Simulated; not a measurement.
Trial structure: Tert-butanol (intended: SMILES CC(C)(C)O), torsions set: C1-C2-C3-H9 = 60 deg, C1-C2-C4-H12 = 90 deg.

```xyz
15

C     -0.1632    -1.3691    -0.4295
C     -0.1045     0.0122     0.2353
C     -0.6155     1.0813    -0.7384
C      1.3247     0.3297     0.6746
O     -0.8874     0.0164     1.4195
H      0.4759    -1.3948    -1.3078
H      0.1704    -2.1311     0.2708
H     -1.1819    -1.6029    -0.7355
H     -1.6443     0.8661    -1.0193
H     -0.5744     2.0645    -0.2786
H     -0.0070     1.0967    -1.6426
H      1.8641     0.8363    -0.1200
H      1.8407    -0.5917     0.9303
H      1.3042     0.9648     1.5562
H     -1.8014    -0.1784     1.1852
```
Charge 0, spin multiplicity 1.

Task: Where does a relaxation with PBE-D3(BJ)/def2-TZVP, restricted take it?

Result: After 8 energy evaluations the energy has fallen by 2.42 kcal/mol and the intended bonds are there. The end point (Cs): minimum. The set torsions now read 58, 62°.

Final geometry:
```xyz
15

C     -0.1473    -1.3585    -0.4864
C     -0.0931    -0.0008     0.2214
C     -0.6397     1.1073    -0.6845
C      1.3282     0.3195     0.6764
O     -0.8692    -0.0577     1.4408
H      0.4734    -1.3612    -1.3947
H      0.2115    -2.1507     0.1853
H     -1.1795    -1.5997    -0.7865
H     -1.6761     0.8872    -0.9860
H     -0.6309     2.0695    -0.1541
H     -0.0397     1.2069    -1.6014
H      2.0064     0.3858    -0.1856
H      1.6955    -0.4640     1.3535
H      1.3478     1.2776     1.2139
H     -1.7869    -0.2613     1.1880
```

Bonds are judged by distance (1.2 times the sum of covalent radii, 1.32 for bridging hydrogen, 1.5 where pieces are held stiffly; atoms across a flat four-ring of two O, N, S or halogen bridges, and doubly bridged s-block atoms, are not joined).
